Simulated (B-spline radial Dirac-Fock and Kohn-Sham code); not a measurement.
## Fm⁶²⁺: L2-M45M45 lines in intermediate coupling

System: the Fm⁶²⁺ ion, configuration [Kr] 4d2.

Input of the calculation (task.json; shells as n, l, electrons):

```json
{"items": [{
  "Z": 100,
  "q": 62,
  "cfg": [[1, 0, 2], [2, 0, 2], [2, 1, 6], [3, 0, 2], [3, 1, 6], [3, 2, 10], [4, 0, 2], [4, 1, 6], [4, 2, 2]],
  "A": 257,
  "rrms": 5.8852,
  "do": ["binding", "quiet", "double"]
}]}
```

Command: `python xray_run.py task.json out`

The computed values come from a B-spline atomic structure program: Dirac-Fock (average of configuration) total-energy differences with a finite nucleus, the Breit interaction including its frequency dependence, and self-energy and vacuum-polarisation corrections. The two-hole levels come from diagonalising the Coulomb interaction among the jj configurations; intensities are independent-particle Coulomb rates. Kinetic energies are from the vacuum level. Correlation energy is missing from these numbers. Open outer shells are spectators and are not coupled to the holes.

```
kinetic energy (eV)  J  leading jj holes (weight)  leading LS term (weight)
            13469.2  0                M4M4 (1.00)                ³P0 (0.56)
            13503.9  2                M4M4 (1.00)                ³F2 (0.65)
            13764.7  4                M4M5 (1.00)                ¹G4 (0.83)
            13765.8  1                M4M5 (1.00)                ³P1 (1.00)
            13772.5  2                M4M5 (1.00)                ³P2 (0.51)
            13786.7  3                M4M5 (1.00)                ³F3 (1.00)
            14014.4  0                M5M5 (1.00)                ¹S0 (0.56)
            14044.4  2                M5M5 (1.00)                ¹D2 (0.48)
            14056.8  4                M5M5 (1.00)                ³F4 (0.83)
```

The intensity is shared as follows: 13764.7 eV 67.4 %, 13503.9 eV 17.9 %, 13786.7 eV 8.3 %, 13469.2 eV 1.7 %, 14044.4 eV 1.5 %, 13772.5 eV 1.3 %, 13765.8 eV 1.0 %, 14056.8 eV 0.7 %, 14014.4 eV 0.1 %.

The strongest line, by its leading LS label ¹G4, lies at 13764.7 eV. The mean weight of the leading component is 1.00 in jj and 0.71 in LS coupling, so jj labels describe these levels better.
